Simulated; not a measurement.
The fermium ion Fm5+, 95 electrons, occupied as [Rn] 5f9. Calculated with a radial shooting solver on a logarithmic mesh with Libxc functionals: Dirac Kohn-Sham, PBE, spin-unpolarised, spherical densities, finite nucleus; open shells fill j = l - 1/2 first; Fermi nuclear charge, rms radius 5.89 fm (estimated from 0.836 A^(1/3) + 0.57 fm).

Normalised radial functions P(r) = r R(r) (large component), r in bohr:

r           6p1/2    5f5/2
0.002161   0.0380   0.0000
0.002882   0.0495   0.0000
0.003844   0.0648   0.0000
0.005168   0.0854   0.0000
0.006892   0.1111   0.0001
0.009193   0.1417   0.0002
0.01236    0.1753   0.0006
0.01648    0.2020   0.0017
0.02216    0.2074   0.0044
0.02956    0.1693   0.0112
0.03943    0.0686   0.0271
0.05301   -0.0941   0.0631
0.0707    -0.2472   0.1323
0.09429   -0.2733   0.2493
0.1268    -0.0670   0.4130
0.1691     0.2639   0.5572
0.2255     0.3891   0.5680
0.3032     0.0432   0.3129
0.4044    -0.4678  -0.1921
0.5394    -0.5011  -0.7504
0.7252     0.1559  -1.0787
0.9672     0.8636  -1.0311
1.29       1.0349  -0.7435
1.734      0.6917  -0.4037
2.313      0.2823  -0.1635
3.085      0.0660  -0.0447
4.148      0.0070  -0.0066

6p1/2: eigenvalue -96.406 eV, 4 radial nodes at r = 0.0451, 0.135, 0.310, 0.686 bohr, <r> = 1.32 bohr, 90 % of the charge inside 1.87 bohr. 5f5/2: eigenvalue -70.075 eV, 1 radial node at r = 0.367 bohr, <r> = 0.985 bohr, 90 % of the charge inside 1.52 bohr.

The run behind this took 0.21 s of wall time on one thread (processor not recorded).
